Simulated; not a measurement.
The numbers below are computed, except where a source is named.
All-electron atom: At57+ in [Ar] 3d10. Level of theory: non-relativistic Kohn-Sham, TPSS, spin-polarised, spherical densities, point nucleus; meta-GGA in the generalised Kohn-Sham scheme; relativity is left out, which matters for an element this heavy (a radial shooting solver on a logarithmic mesh with Libxc functionals).

Normalised radial functions P(r) = r R(r), r in bohr:

```
   r/bohr * 2p, o 3s, + 3p (the largest magnitude, 3.91, reaches the edge; | marks zero, & curves that meet)
0.0006627                             &o
  0.00092                             &o
 0.001277                             & o
 0.001773                             &  o
 0.002461                             &  o
 0.003417                             +*  o
 0.004743                             |+*  o
 0.006584                             |+ *  o
  0.00914                             |  + * o
  0.01269                             |   + o *
  0.01761                             |  o  +      *
  0.02445                            o|        +        *
  0.03394                      o      |          +            *
  0.04712                  o          |         +                *
  0.06541                    o        |    +                   *
   0.0908                       +     |o                *
    0.126             +               |        *   o
    0.175           +                 |  *               o
   0.2448                 +           *            o
   0.3399                         +   *   o
   0.4718                            +*o
```

2p: eigenvalue -17237.5 eV, 0 radial nodes, <r> = 0.0629 bohr, 90 % of the charge inside 0.101 bohr. 3s: eigenvalue -6576.7 eV, 2 radial nodes at r = 0.0229, 0.0893 bohr, <r> = 0.182 bohr, 90 % of the charge inside 0.264 bohr. 3p: eigenvalue -6344.9 eV, 1 radial node at r = 0.0768 bohr, <r> = 0.173 bohr, 90 % of the charge inside 0.256 bohr.

Time and hardware: the calculation behind this took 0.1 s of wall time on one thread (processor not recorded).
